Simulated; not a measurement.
Mn+, 24 electrons, occupied as [Ar] 3d5 4s1. Method: scalar-relativistic Kohn-Sham, LDA (Slater exchange, Perdew-Wang correlation), spin-polarised, spherical densities, finite nucleus; open shells are filled with parallel spins first; Fermi nuclear charge, rms radius 3.7057 fm; computed with a radial shooting solver on a logarithmic mesh with Libxc functionals.

Normalised radial functions P(r) = r R(r), r in bohr:

r           3p up
0.002304   0.0011
0.003437   0.0022
0.005168   0.0048
0.00771    0.0101
0.01159    0.0214
0.0173     0.0439
0.02601    0.0881
0.03912    0.1681
0.05835    0.2930
0.08775    0.4574
0.1309     0.5841
0.1969     0.5172
0.2937     0.0996
0.4417    -0.6016
0.6589    -1.0958
0.9908    -0.9893
1.478     -0.5109
2.223     -0.1377
3.316     -0.0166
4.987     -0.0006
7.439     0.0000

3p up: eigenvalue -64.204 eV, 1 radial node at r = 0.313 bohr, <r> = 0.904 bohr, 90 % of the charge inside 1.40 bohr.

Timing: the calculation behind this needed 0.2 s on one thread (processor not recorded).
